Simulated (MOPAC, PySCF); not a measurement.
[Pt(CO)3(H2O)], neutral singlet in the gas phase. 

Cartesian coordinates (Å):
```xyz
10

Pt     0.5048    -0.4141    -0.1064
O     -0.4188    -0.7518    -3.0577
C     -0.0940    -0.6109    -1.9593
O      2.8427     1.4843     0.6198
C      1.9428     0.8073     0.3571
O     -0.6067    -2.4358     1.9820
C     -0.2080    -1.6735     1.2132
O     -1.8885     1.4802     0.5419
H     -1.4657     2.0935    -0.0872
H     -1.4153     1.6659     1.3739
```
Charge 0, multiplicity 1.

All levels are single points at this geometry (TPSS-D3(BJ)/def2-SVP); Pople sets use spherical d functions. Orbital energies aren't observables, and empty levels follow the basis.

| level | HOMO (eV) | LUMO (eV) | gap (eV) | dipole (D) | vertical IE, Delta-SCF (eV) |
|---|---|---|---|---|---|
| PBE-D3(BJ)/def2-TZVP in PySCF | -6.56 | -3.60 | 2.96 | 1.63 | – |
| TPSSh-D3(BJ)/def2-TZVP in PySCF | -7.05 | -3.16 | 3.88 | 1.62 | – |
| B3LYP/6-311+G** (LANL2DZ on Pt) in PySCF | -7.58 | -3.03 | 4.55 | 1.64 | – |
| B3LYP/6-31G* (LANL2DZ on Pt) in PySCF | -7.33 | -2.72 | 4.61 | 1.81 | 9.39 |
| B3LYP/LANL2DZ in PySCF | -7.57 | -3.07 | 4.50 | 2.06 | – |
| BP86/6-31G* (LANL2DZ on Pt) in PySCF | -6.42 | -3.43 | 2.98 | 1.89 | – |
| SVWN5/6-31G* (LANL2DZ on Pt) in PySCF | -6.49 | -3.63 | 2.86 | 1.97 | – |
| HF/6-31G* (LANL2DZ on Pt) in PySCF | -10.02 | 0.62 | 10.65 | 1.82 | 8.11 |
| PM7 in MOPAC | -8.80 | -1.22 | 7.58 | 1.95 | – |
